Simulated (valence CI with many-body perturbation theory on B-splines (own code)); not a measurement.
# A CI+MBPT run for Mc92+

Calculated by relativistic CI+MBPT: five valence electrons over a frozen Dirac-Fock core [Ar], radial functions for each j: 6 s, 6 p, 5 d, 5 f, 1 g, with the one-electron correlation potential Σ1 (screened to all orders), the two-electron term Σ2, the three-electron term Σ3, Breit, model QED; selected single and double excitations, second order for the rest (own B-spline code, finite nucleus).

Command, and the settings that its task file holds:

```sh
python run_cv.py task.json out
```

```
atom Mc  Z=115  mass_number=290  rms_radius_fm=6.1036
core [Ar]
valence 3d5
avg = 1
basis = S
breit = 1
cap = 10000
capref = 1200
cscale = 1
de = 52.272
dress = 0
eps = 1e-05
h = 0.27
hh = 1
l2 = 3
lcore = 6
maxit = 60
n2 = 5
natural = 1
nlev = 21
nno = [3, 3, 3, 3, 1]
nroot = 26
nsp = [3, 3, 2, 2, 0]
pt2 = 1
qed = 1
rpa = 1
s1 = 1
s2 = 1
s3 = 1
screen = 1
tol = 2e-05
```

It took 20 s on 1 thread of Arm Neoverse N1 (shared host).

Log. The first blocks belong to the next ion, which gives the ionisation energy. Fields: 2J, parity (1 odd), roots, reference size, generating configurations, candidates as configurations/state functions, variational space P, stored matrix elements, Davidson steps; e2 is the range of second-order energies in hartree. The first line gives the box (bohr), its intervals, the orbitals and the steps of their self-consistent field. Window is the range of levels sought, series limit the energy at which the first omitted orbital would enter, core excitation an estimate of the first excitation out of the core, left out the lowest levels not solved, and shifts from estimates the range by which levels moved from their first estimate, all in cm⁻¹.

```
rmax 1.2 intervals 53 orbitals 40 references ['3d5', '3d4 4s', '3d4 4p'] scf 3 t 1.1
2J=0 par=0 roots 2 ref 17 generators 2 cand 1145/2051 P 129/293 nnz 0 it 0
2J=0 par=0 roots 2 ref 17 generators 3 cand 1029/1775 P 262/494 nnz 0 it 0
   second order: generators 4 cand 896/1574 e2 -0.00229 -0.00071
reference levels 556, estimated 10, window 3712085 1/cm; series limit 73936934, core excitation 4640106
2J=5 par=0 roots 2 ref 81 generators 3 cand 1371/16538 P 246/2574 nnz 1.9e+06 it 1
2J=5 par=0 roots 2 ref 81 generators 4 cand 1371/16538 P 246/2574 nnz 1.9e+06 it 2
   second order: generators 5 cand 2149/35554 e2 -0.00678 -0.00636
left out: unestimated 8832791, estimated 4467559, shifts from estimates 0 to 0
operators 1.6
```

The Davidson iterations converged.

No measured spectrum was set against this ion. As an estimate, large intervals hold to a few tenths of a per cent, small ones and those within an open d or f shell to about a per cent. Among the levels kept, up to 1400 cm⁻¹ of a level comes from second order outside the variational space, and about a tenth of that is noise between levels of different J, which matters for small intervals. The list stops below the first excitations out of the core. Only levels of the ground parity were solved; by the run's estimate the other parity begins above the list, which can be wrong where configurations are misplaced. The start configuration was taken from a lighter ion of the sequence.

- Valence energy: -2792.713 hartree
- Ionisation energy: 14248 eV
- Reference configurations for the orbitals: 3d5, 3d4 4s, 3d4 4p
- Radial orbitals: 40
- Box radius: 1.232 bohr
- Largest variational space: 2574
- Lowest levels: (3d3/2^4 3d5/2) J=5/2 0.0000 eV

Levels are named by their leading jj configuration (3d3/2^4 stands for four electrons in 3d with j = 3/2), which in mixed levels can hold well under half, so a name can repeat and another be missing.
